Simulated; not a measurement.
Species: Tl3+. Configuration: [Kr] 4d10 4f14 5s1 5p6 5d10 6p1 (not the ground configuration).

All-electron calculation, Dirac Kohn-Sham, PBE, spin-unpolarised, spherical densities, point nucleus; open shells are shared between the two j in proportion to 2j + 1. Program: a radial shooting solver on a logarithmic mesh with Libxc functionals.

Energy parts (hartree):
| part | energy |
|---|---|
| total | -20281.7045 |
| kinetic | 23510.2215 |
| electron-nucleus | -51149.3764 |
| Hartree | 7737.9734 |
| exchange-correlation | -380.5229 |

Orbitals (lengths in bohr, moments of r in powers of bohr; r(max) is where P^2 peaks):
| orbital | occ. | eigenvalue (hartree) | r(max) | small-component weight |
|---|---|---|---|---|
| 1s1/2 | 2 | -3143.250 | 0.01002 | 9.53e-02 |
| 2s1/2 | 2 | -560.3774 | 0.05834 | 2.19e-02 |
| 2p1/2 | 2 | -537.8753 | 0.04279 | 2.20e-02 |
| 2p3/2 | 4 | -461.9467 | 0.05039 | 1.94e-02 |
| 3s1/2 | 2 | -134.8645 | 0.1642 | 7.36e-03 |
| 3p1/2 | 2 | -124.7387 | 0.1530 | 7.30e-03 |
| 3p3/2 | 4 | -107.8580 | 0.1684 | 6.55e-03 |
| 3d3/2 | 4 | -91.19245 | 0.1309 | 6.44e-03 |
| 3d5/2 | 6 | -87.58842 | 0.1351 | 6.24e-03 |
| 4s1/2 | 2 | -31.24480 | 0.3694 | 2.52e-03 |
| 4p1/2 | 2 | -26.88502 | 0.3672 | 2.42e-03 |
| 4p3/2 | 4 | -22.77976 | 0.3985 | 2.14e-03 |
| 4d3/2 | 4 | -15.67586 | 0.3903 | 1.93e-03 |
| 4d5/2 | 6 | -14.90964 | 0.3998 | 1.86e-03 |
| 5s1/2 | 1 | -6.19701 | 0.8066 | 6.73e-04 |
| 4f5/2 | 6 | -5.73757 | 0.3557 | 1.50e-03 |
| 4f7/2 | 8 | -5.56793 | 0.3602 | 1.47e-03 |
| 5p1/2 | 2 | -4.72142 | 0.8468 | 5.88e-04 |
| 5p3/2 | 4 | -3.95701 | 0.9230 | 5.00e-04 |
| 5d3/2 | 4 | -1.90720 | 1.073 | 3.24e-04 |
| 5d5/2 | 6 | -1.81451 | 1.104 | 3.06e-04 |
| 6s1/2 | 0 | -1.39492 | 1.901 | 1.27e-04 |
| 6p1/2 | 0.333333 | -1.05415 | 2.166 | 9.51e-05 |
| 6p3/2 | 0.666667 | -0.95441 | 2.376 | 8.13e-05 |
| 6d3/2 | 0 | -0.56425 | 3.333 | 4.55e-05 |
| 6d5/2 | 0 | -0.55392 | 3.409 | 4.46e-05 |
| 7p1/2 | 0 | -0.46224 | 4.842 | 3.27e-05 |
| 5f5/2 | 0 | -0.41349 | 3.162 | 3.28e-05 |
| 5f7/2 | 0 | -0.41224 | 3.185 | 3.22e-05 |

The highest occupied level is 6p3/2 at -25.971 eV. The configuration is held as typed, so some empty levels lie below it. Summed over all electrons, <r^2> = 42.29 bohr^2, which gives a Langevin (diamagnetic) susceptibility term of -33.5 x 10^-6 cm^3/mol. The density falls to 0.001 e/bohr^3 at r = 3.72 bohr.

Run time: the calculation behind this took 0.28 s of wall time on one thread of Arm Neoverse N1. The host was shared with other jobs, which can slow a run.
